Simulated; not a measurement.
Reactions of C2H8AlClSi (`C[SiH2][AlH][CH2]Cl`).

Gas-phase electronic energies from the program, PBE0-D4/def2-TZVP geometries. CCSD(T)/CBS adds triple-zeta CCSD(T) − MP2 to the extrapolated MP2 energy (def2 sets, frozen cores). This one scheme is used for every species, atoms too. Functionals use def2-TZVPP. Open shells (•) are unrestricted, without spin–orbit coupling. Spin–orbit coupling would lower the free atoms: a little for Al, C, Cl, Si. def2 core potentials past Kr. Bonds to Sb, Se, Sn are less sure, by a few kJ/mol each and by 10 to 20 or more in all where they break to atoms, as the def2 sets lack core-valence functions. Scalar relativity is left out up to krypton. Each species was taken in one conformer, which may not be the lowest. Close contacts that the SMILES don't draw, and that count in the energies: Cl···Al 2.46 Å in `C[SiH2][AlH][CH2]Cl`.

```csv
reaction,CCSD(T)/CBS(def2) (kJ/mol)
`C[SiH2][AlH][CH2]Cl` + `N=CF` → `C[SiH2]/N=C/F` + `[AlH2][CH2]Cl`,?
`C[SiH2][AlH][CH2]Cl` + H₂Se → `Cl[CH2][AlH][SeH]` + `C[SiH3]`,-115
`C[SiH2][AlH][CH2]Cl` → Al• + 2 C• + Cl• + 8 H• + Si•,4246
`C[SiH2][AlH][CH2]Cl` → `C[SiH2][Al]([CH3])[Cl]`,-232
`C[SiH2][AlH][CH2]Cl` + `[SH][SnH2][SeH]` → `C[SiH2][SnH2][SH]` + `Cl[CH2][AlH][SeH]`,?
`C[SiH2][AlH][CH2]Cl` + `O[SiH2]F` → `C[SiH2]O[SiH2]F` + `[AlH2][CH2]Cl`,?
`C[SiH2][AlH][CH2]Cl` + CH₃OH → `C[SiH2][AlH][CH2]O` + `CCl`,31
`C[SiH2][AlH][CH2]Cl` + H₂O → `C[SiH2][AlH][CH2]O` + HCl,66
`C[SiH2][AlH][CH2]Cl` + `[SH][SbH2]` → `C[SiH2][S][SbH2]` + `[AlH2][CH2]Cl`,-46
`C[SiH2][AlH][CH2]Cl` + `C#CSS` → `C#CSS[SiH2]C` + `[AlH2][CH2]Cl`,-42
```

(1) Fill in the missing values. (An estimate is asked.)

Largest T1 diagnostic: 0.018, for Al•.

## Answers

(1) The program gave: `C[SiH2][AlH][CH2]Cl` + `N=CF` → `C[SiH2]/N=C/F` + `[AlH2][CH2]Cl`: -31.3 kJ/mol; `C[SiH2][AlH][CH2]Cl` + `[SH][SnH2][SeH]` → `C[SiH2][SnH2][SH]` + `Cl[CH2][AlH][SeH]`: -63.2 kJ/mol; `C[SiH2][AlH][CH2]Cl` + `O[SiH2]F` → `C[SiH2]O[SiH2]F` + `[AlH2][CH2]Cl`: -89.5 kJ/mol.

Wall times of runs on species here (2 to 14 atoms): PBE0-D4/def2-TZVPP single point (21 runs), 0.2 to 6 s each on 2 to 4 threads, plus one NVIDIA H100 GPU for one of the runs; PBE0-D4/def2-TZVP vibrational analysis (15 runs), 0.8 s to 4.7 min each on 2 to 4 threads. They ran on various AMD EPYC, Arm Neoverse and Intel Xeon processors (where recorded). Some hosts and some GPUs were shared with other jobs. The program was a development build.
